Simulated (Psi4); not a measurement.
**Nuclear repulsion and electron count by hand**

System: C$_{2}$H$_{2}$Cl, charge -1, singlet, geometry from GFN2-xTB (a gas-phase anion, which may not be bound at this level). Level: TPSS/6-31G (Psi4). Sums are taken with unrounded values, so a last digit can differ.

Coordinates (Å):

```
atom         x         y         z
----  --------  --------  --------
C1    -0.11782   0.97244   0.00402
C2     1.20950   1.06784   0.01133
Cl3   -0.59701  -0.85896  -0.00717
H4     1.97686   0.28124   0.01154
H5     1.62225   2.07938   0.01828
```

Task: Work out the nuclear repulsion energy and the numbers of alpha and beta electrons.

Result: In atomic units each pair adds Z_i Z_j / r_ij, with r in bohr (1 bohr = 0.529177 Å).
| pair | r (Å) | r (bohr) | Z_i Z_j | term (Eh) |
|---|---|---|---|---|
| C1-C2 | 1.3308 | 2.5148 | 36 | 14.3154 |
| C1-Cl3 | 1.8931 | 3.5774 | 102 | 28.5122 |
| C1-H4 | 2.2058 | 4.1683 | 6 | 1.4394 |
| C1-H5 | 2.0624 | 3.8973 | 6 | 1.5395 |
| C2-Cl3 | 2.6413 | 4.9913 | 102 | 20.4356 |
| C2-H4 | 1.0989 | 2.0766 | 6 | 2.8893 |
| C2-H5 | 1.0925 | 2.0646 | 6 | 2.9061 |
| Cl3-H4 | 2.8152 | 5.3199 | 17 | 3.1955 |
| Cl3-H5 | 3.6823 | 6.9586 | 17 | 2.4430 |
| H4-H5 | 1.8328 | 3.4635 | 1 | 0.2887 |
The sum is 77.9649 Eh; Psi4 gives 77.9649 Eh. The atomic numbers add up to 31, so at charge -1 there are 32 electrons; multiplicity 1 means 0 unpaired, so 16 alpha and 16 beta.
